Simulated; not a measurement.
Reactions of ClHOSi (`O[Si]Cl`).

Calculated with an electronic-structure code (gas phase, PBE0-D4/def2-TZVP geometries, no zero-point term in ΔE). CBS: MP2 limit from def2 TZ/QZ plus the TZ coupled-cluster correction, frozen cores. Small cases extrapolate CCSD(T) itself. DFT in def2-TZVPP. Each species was taken in one conformer, which may not be the lowest.

```tsv
reaction	B97M-V (kJ/mol)	CCSD/CBS(def2) (kJ/mol)	PBE0-D4 (kJ/mol)	CCSD(T)/CBS(def2) (kJ/mol)
`O[Si]Cl` + `CNC` → `CN(C)[Si]O` + HCl	40	37	38	34
`O[Si]Cl` + HCl → `Cl[Si]Cl` + H₂O	19	18	12	16
`O[Si]Cl` + CH₃OH → `CO[Si]O` + HCl	-5	-7	0	-7
`O[Si]Cl` + H–F → `F[Si]Cl` + H₂O	-29	-27	-23	-25
`O[Si]Cl` + H₂ → `O[SiH]` + HCl	142	138	144	144
```

Largest T1 diagnostic: 0.016, for `O[SiH]`.

Extrapolated directly: `O[Si]Cl` + HCl → `Cl[Si]Cl` + H₂O; `O[Si]Cl` + H–F → `F[Si]Cl` + H₂O; `O[Si]Cl` + H₂ → `O[SiH]` + HCl.

Wall-clock times of runs on species here: PBE0-D4/def2-TZVP vibrational analysis (12 runs), 0.15 to 86 s each. They ran on 2 to 4 threads of various AMD EPYC, Arm Neoverse and Intel Xeon processors (where recorded). Some shared hosts; development build.
